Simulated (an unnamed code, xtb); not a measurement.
One start relaxed at several levels (xtb for GFN2-xTB, else the unnamed code in def2-SVP; the unnamed code runs restricted): Ga(Et)3 (intended: SMILES C[CH2][Ga]([CH2]C)[CH2]C), flat 2D drawing taken as the geometry.

```xyz
22

Ga     0.0001     0.0001    -0.0001
C     -0.0953     1.3295    -1.2204
C     -0.1907     2.6590    -2.4407
H     -1.1374     1.5186    -0.9330
H      0.9467     1.1404    -1.5078
H     -0.2483     3.4622    -3.1779
H      0.8442     2.4713    -2.7262
H     -1.2273     2.8471    -2.1548
C      1.5339    -0.9343     0.2002
C      3.0677    -1.8687     0.4005
H      2.0048    -0.3295    -0.5855
H      1.0631    -1.5389     0.9855
H      3.9942    -2.4331     0.5214
H      3.5356    -1.2678    -0.3801
H      2.5994    -2.4701     1.1817
C     -1.4384    -0.3951     1.0200
C     -2.8768    -0.7902     2.0401
H     -2.0092     0.3982     0.5222
H     -0.8669    -1.1891     1.5183
H     -3.7457    -1.0288     2.6562
H     -3.4443    -0.0016     1.5453
H     -2.3092    -1.5789     2.5350
```
Charge 0, spin multiplicity 1.

PBE started from a stationary point reached with GFN2-xTB; PBE0 started from a stationary point reached with GFN2-xTB. Bonds are judged by distance (1.2 times the sum of covalent radii, 1.32 for bridging hydrogen, 1.5 where pieces are held stiffly; atoms across a flat four-ring of two O, N, S or halogen bridges, and doubly bridged s-block atoms, are not joined).

```tsv
level	first stationary point	lowering from it (kcal/mol)	final structure	point group	C–C bonds (Å)	C–Ga bonds (Å)	C–H bonds (Å)	lowest mode (cm⁻¹)	rough cost (core-s, shared machine)
GFN2-xTB	very flat minimum (lowest mode 14 cm⁻¹; its symmetry is not resolved)	0.0	same bonds	C1	1.531 to 1.535	2.077 to 2.079	1.091 to 1.098	14	-
PBE	very flat minimum (lowest mode 17 cm⁻¹; its symmetry is not resolved)	0.0	same bonds	C1	1.533 to 1.539	2.003 to 2.008	1.110 to 1.114	17	1000 (from a pre-relaxed start)
PBE0	very flat minimum (lowest mode 18 cm⁻¹; its symmetry is not resolved)	0.0	same bonds	C1	[?]	[?]	[?]	18	3000 (from a pre-relaxed start)
```

Q: Estimate the withheld PBE0 entries.

A: 
- PBE0, C–C bonds (Å): 1.525 to 1.531
- PBE0, C–Ga bonds (Å): 1.988 to 1.992
- PBE0, C–H bonds (Å): 1.102 to 1.106

GFN2-xTB: The run left the plane of its flat start without a push: numerical noise or an electronic solution of lower symmetry broke it.
